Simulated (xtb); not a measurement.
A geometry relaxed with xtb 6.7.1 with GFN2-xTB, charge 0, multiplicity 1:

```xyz
9

C     -1.2424     0.6811     0.3269
C     -0.3499    -0.2373     0.6679
C      0.8547    -0.5396    -0.1294
O      1.6738    -1.3722     0.1698
O      0.9688     0.2041    -1.2413
H     -2.1118     0.8776     0.9313
H     -1.1266     1.2643    -0.5714
H     -0.4433    -0.8349     1.5630
H      1.7768    -0.0429    -1.7168
```

### Question
Write the SMILES and the bond lengths and angles.

### Answer
`C=CC(=O)O`
Bond lengths (Å): C1–C2 1.325, C1–H6 1.077, C1–H7 1.077, C2–C3 1.476, C2–H8 1.080, C3–O4 1.206, C3–O5 1.343, O5–H9 0.970. Bond angles (°): C2–C1–H6 121.7, C2–C1–H7 121.2, H6–C1–H7 117.1, C1–C2–C3 123.5, C1–C2–H8 122.6, C3–C2–H8 113.9, C2–C3–O4 124.2, C2–C3–O5 113.8, O4–C3–O5 122.0, C3–O5–H9 109.6.
